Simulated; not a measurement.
Reactions of `BC(C)O[SiH3]`.

Gas-phase electronic energies from the program, PBE0-D4/def2-TZVP geometries. CCSD(T)/CBS adds triple-zeta CCSD(T) − MP2 to the extrapolated MP2 energy (def2 sets, frozen cores). This one scheme is used for every species. Functionals use def2-TZVPP. def2 core potentials past Kr. For As, Ge, Mo outer-core shells are correlated without core-valence functions, which leaves a few kJ/mol of doubt a bond. Scalar relativity is left out up to krypton. Each species was taken in one conformer, which may not be the lowest. Close contacts that the SMILES don't draw, and that count in the energies: Cl···B 2.13 Å in `BC(C)Cl`.

| reaction | CCSD(T)/CBS(def2) (kJ/mol) |
| --- | --- |
| `BC(C)O[SiH3]` + `C=CN[SiH3]` → `BN([SiH3])C=C` + `CCO[SiH3]` | ? |
| `BC(C)O[SiH3]` + `NB(O)Cl` → `BOB(N)Cl` + `CCO[SiH3]` | -131 |
| `BC(C)O[SiH3]` → `BCC(O)[SiH3]` | 99 |
| `BC(C)O[SiH3]` + dimethyl ether → `BCOC` + `CCO[SiH3]` | -12 |
| `BC(C)O[SiH3]` + HCl → `BC(C)Cl` + silanol | -49 |
| `BC(C)O[SiH3]` + `O[CH2][GeH3]` → `BO[CH2][GeH3]` + `CCO[SiH3]` | -162 |
| `BC(C)O[SiH3]` + `[NH]=[Mo](=[NH])([NH2])[OH]` → `C[O][Mo](=[NH])(=[NH])[NH2]` + `BCO[SiH3]` | 53 |
| `BC(C)O[SiH3]` + `OC(F)[SiH3]` → `BC(F)[SiH3]` + `CC(O)O[SiH3]` | ? |
| `BC(C)O[SiH3]` + `C[NH][ZnH]` → `B[N](C)[ZnH]` + `CCO[SiH3]` | -175 |
| `BC(C)O[SiH3]` + `[SiH3]C[AsH2]` → `C[AsH]C[SiH3]` + `BCO[SiH3]` | ? |

Problem. Fill in the missing values. (Estimate.)

Solution. The program gave: `BC(C)O[SiH3]` + `C=CN[SiH3]` → `BN([SiH3])C=C` + `CCO[SiH3]`: -148.4 kJ/mol; `BC(C)O[SiH3]` + `OC(F)[SiH3]` → `BC(F)[SiH3]` + `CC(O)O[SiH3]`: -37.7 kJ/mol; `BC(C)O[SiH3]` + `[SiH3]C[AsH2]` → `C[AsH]C[SiH3]` + `BCO[SiH3]`: -11.2 kJ/mol.

Largest T1 diagnostic: 0.022, for `[NH]=[Mo](=[NH])([NH2])[OH]`.

Wall times of runs on species here (2 to 14 atoms): PBE0-D4/def2-TZVPP single point (24 runs), 0.2 to 6 s each on 2 to 4 threads, plus one NVIDIA H100 GPU for 2 of the runs; PBE0-D4/def2-TZVP vibrational analysis (19 runs), 1.5 s to 4.3 min each on 2 to 4 threads, plus one NVIDIA H100 GPU for 2 of the runs. They ran on various AMD EPYC, Arm Neoverse and Intel Xeon processors (where recorded). Some hosts and some GPUs were shared, and the program was a development build.
